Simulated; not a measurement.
Two isomers of C4H2F4: A = `C=C(F)C(F)=C(F)F`, B = `FC1=CC(F)(F)C1F`.

Calculated with an electronic-structure code (gas phase, PBE0-D4/def2-TZVP geometries, no zero-point term in ΔE). CCSD(T)/CBS adds triple-zeta CCSD(T) − MP2 to the extrapolated MP2 energy (def2 sets, frozen cores). DFT in def2-TZVPP. B3LYP here is the variant with VWN-RPA as its local correlation; programs differ in this. Each species was taken in one conformer, which may not be the lowest.

Task: Which isomer does CCSD(T)/CBS put lower? Give the gap. (Best estimate.)

Result: The calculation gave: B, by 6.4 kcal/mol.

Task: Give E(B) − E(A) in kcal/mol with B3LYP, PBE-D4, ωB97M-V, HF/def2-TZVPP, MP2/def2-TZVPP, LDA (SPW92), PBE0-D4. (Best estimate.)

Result: the program gave: B3LYP -0.1, PBE-D4 -2.8, ωB97M-V -6.2, HF/def2-TZVPP -5.3, MP2/def2-TZVPP -7.6, LDA (SPW92) -4.5, PBE0-D4 -6.0. None reverses the order clearly.

Task: Does the order hold for the free energy at 298.15 K (harmonic terms from PBE0-D4)? (Best estimate.)

Result: the program gave: Yes: G(B) − G(A) = -4.6 kcal/mol, for one conformer each.

Largest T1 diagnostic: 0.013.

At CCSD(T), def2-SVP lies +3.2 kcal/mol from the extrapolated value and def2-TZVPP +0.8 kcal/mol. From PBE to PBE0 (25 % exact exchange), in def2-TZVPP and without D4, E(B) − E(A) moves by −3.3 kcal/mol.

Wall-clock times of runs on species here (10 atoms): PBE-D4/def2-TZVPP single point (2 runs), 1.9 s each; B97M-V/def2-TZVPP single point (2 runs), 7 to 7.5 s each; PBE0-D4/def2-TZVP relaxation (2 runs), 18 to 20 s each; CCSD(T)/def2-TZVPP single point (2 runs), 5.9 min each. They ran on 8 threads of Arm Neoverse V1. The hosts were shared, so the times are rough. The program was a development build.
